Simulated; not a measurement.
Geometry optimisation, DFT PBE, scalar-relativistic, plane waves, PAW.

Input:

```yaml
accuracy: low
crystal:
  lattice:
    - [6.82, 0.0, 0.0]
    - [-3.41, 5.906293, 0.0]
    - [0.0, 0.0, 15.9]
  atoms:
    - { symbol: Ti, position: [0.0, 0.0, 0.1540881] }
    - { symbol: S, position: [0.3333333, 0.1666667, 0.245283] }
    - { symbol: S, position: [0.1666667, 0.3333333, 0.0628931] }
    - { symbol: Ti, position: [0.0, 0.5, 0.1540881] }
    - { symbol: S, position: [0.3333333, 0.6666667, 0.245283] }
    - { symbol: S, position: [0.1666667, 0.8333333, 0.0628931] }
    - { symbol: Ti, position: [0.5, 0.0, 0.1540881] }
    - { symbol: S, position: [0.8333333, 0.1666667, 0.245283] }
    - { symbol: S, position: [0.6666667, 0.3333333, 0.0628931] }
    - { symbol: Ti, position: [0.5, 0.5, 0.1540881] }
    - { symbol: S, position: [0.8333333, 0.6666667, 0.245283] }
    - { symbol: S, position: [0.6666667, 0.8333333, 0.0628931] }
    - { symbol: Ti, position: [0.6043564, 0.1615844, 0.3861635] }
basis:
  ecutwfc: 420.0
kpoints:
  mp_grid: { grid: [2, 2, 1] }
hamiltonian:
  xc: pbe
  pseudopotentials: { kind: paw, paw: { folder: soft_1 } }
scf:
  occupations: { method: fermi_dirac, width: 0.15 }
  lower_state_search: "off"
relax:
  f_tol: 0.08
  max_steps: 25
  adjacent_minimum: "off"
```

Command:

```bash
$ dft run input.yaml --threads 1 --pin off --max-ram 3072MiB --backend cpu --events-out ev --progress --plain --runs-dir out
```

Where does it end, and by what steps?

It converged. Limits of this set-up: coarse k mesh, slab without dipole correction, low accuracy level. After 10 steps the energy has fallen by 3.791 eV; Ti13 moved furthest, 1.40 Å. Joined: S5–Ti13 (3.69 → 2.27 Å).

```csv
step,energy less start (eV),largest force component (eV/Å),accepted
0,0.0000,2.765,yes
1,-0.7388,3.104,yes
2,-1.4564,2.953,yes
3,-2.0557,2.003,yes
4,-2.4680,1.096,yes
5,-2.7683,0.586,yes
6,-3.0515,1.220,yes
7,-3.3715,1.044,yes
8,-3.6038,0.789,yes
9,-3.7873,0.135,yes
10,-3.7914,0.018,yes
```

```xyz
13
Lattice="6.8200 0.0000 0.0000 -3.4100 5.9063 0.0000 0.0000 0.0000 15.9000" Properties=species:S:1:pos:R:3
Ti 0.012 -0.005 2.474
S 1.662 1.090 4.054
S 0.012 2.042 1.183
Ti -1.759 3.064 2.475
S 0.013 3.949 4.055
S -1.689 4.997 1.074
Ti 3.422 0.073 2.512
S 5.183 1.090 4.054
S 3.422 2.038 1.075
Ti 1.783 3.064 2.475
S 3.423 4.011 3.971
S 1.714 4.997 1.074
Ti 3.423 0.076 5.064
```

Time of the run: 83 s on 1 thread of Arm Neoverse V2, with other jobs on the host, peak memory 0.74 GiB.
